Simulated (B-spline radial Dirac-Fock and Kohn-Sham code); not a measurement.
ΔSCF core binding energies without Breit or QED terms, calculated with an atomic code on a B-spline grid.

A sound run for Bh⁶⁺, [Rn] 5f14 6d1 (predicted ground configuration): The ground state converged in 10 iterations, with total energy -41762.93230 Ha, virial ratio 1.73568 and highest orbital energy -71.91 eV. ΔSCF binding energies: K (1s) 170190.9 eV, L3 (2p3/2) 24629.2 eV, M5 (3d5/2) 5528.5 eV.

A second run, with one unsound setting: The ground state had not converged after 5 iterations, with total energy -41762.92975 Ha, virial ratio 1.73561 and highest orbital energy -72.07 eV. ΔSCF binding energies: K (1s) 170191.0 eV, L3 (2p3/2) 24629.4 eV, M5 (3d5/2) 5528.6 eV (not all states converged, so these are not final).

```
iter   energy (Ha)        error
   1   -41741.10879747  7.17e+00
   2   -41757.21019865  7.37e-01
   3   -41762.64048743  1.74e-01
   4   -41762.90016273  7.63e-02
   5   -41762.92974839  1.93e-02
```

Task: Which fault fits the second run best?
A. box too small
B. functional not served
C. too few iterations
D. speed of light below Z

Result: C. The input had maxit = 5: maxit ends the run before self-consistency.
